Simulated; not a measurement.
Stepwise reaction of `[CH3][SnH]([CH3])[CH3]` with water, as a gas-phase model of exchange steps in deposition or etching. ΔE in kJ/mol; ΔG adds harmonic PBE0-D4 terms to CCSD(T)/CBS, at 1 bar.

Calculated with an electronic-structure code (gas phase, PBE0-D4/def2-TZVP geometries, no zero-point term in ΔE). CBS: MP2 limit from def2 TZ/QZ plus the TZ coupled-cluster correction, frozen cores. This one scheme is used for every species. DFT in def2-TZVPP. B3LYP here is the variant with VWN-RPA as its local correlation; programs differ in this. Elements past krypton have def2 core potentials. For Sn outer-core shells are correlated without core-valence functions, which leaves a few kJ/mol of doubt a bond. Each species was taken in one conformer, which may not be the lowest.

```csv
step,reaction,PBE-D4,B3LYP-D4,ωB97M-V,CCSD(T)/CBS,ΔG(600 K)
1,`[CH3][SnH]([CH3])[CH3]` + H₂O → `[CH3][SnH]([CH3])[OH]` + CH₄,-49.9,-55.2,-50.2,-46.4,-49.4
2,`[CH3][SnH]([CH3])[OH]` + H₂O → `[CH3][SnH]([OH])[OH]` + CH₄,-54.0,-58.4,-54.1,-49.7,-36.0
```

Problem. Give the row of step 3, `[CH3][SnH]([OH])[OH]` + H₂O → `[OH][SnH]([OH])[OH]` + CH₄. (Best estimate.)

Solution. Computed: 
```
step                                                    reaction  PBE-D4  B3LYP-D4  ωB97M-V  CCSD(T)/CBS  ΔG(600 K)
   3  `[CH3][SnH]([OH])[OH]` + H₂O → `[OH][SnH]([OH])[OH]` + CH₄   -43.1     -47.3    -44.2        -40.5      -26.5
```

Problem. By hand: ΔE of the 3 steps together at CCSD(T)/CBS.

Solution. (-46.4) + (-49.7) + (-40.5) = -136.6 kJ/mol, or -45.5 kJ/mol a step.

In ΔE step 2 is the lowest and step 3 the highest. All are downhill at CCSD(T)/CBS. ΔG lies between -49.4 and -26.5 kJ/mol a step. PBE-D4 differs from CCSD(T)/CBS by -4.3 to -2.6 kJ/mol a step. Isolated molecules leave out the surface, adducts and barriers. Largest T1 diagnostic: 0.014.

Wall-clock times of runs on species here (3 to 14 atoms): PBE-D4/def2-TZVPP single point (6 runs), 0.25 to 2.9 s each; PBE0-D4/def2-TZVPP single point (6 runs), 0.2 to 3.4 s each; B97M-V/def2-TZVPP single point (6 runs), 0.55 to 11 s each; wB97M-V/def2-TZVPP single point (6 runs), 0.55 to 14 s each; PBE0-D4/def2-TZVP vibrational analysis (6 runs), 0.8 s to 3.5 min each; CCSD(T)/def2-TZVPP single point (6 runs), 0.3 s to 4.9 min each. They ran on 2 to 4 threads of Arm Neoverse V1 or Arm Neoverse V2 (where recorded). Some hosts were shared, so the times are rough. The program was a development build.
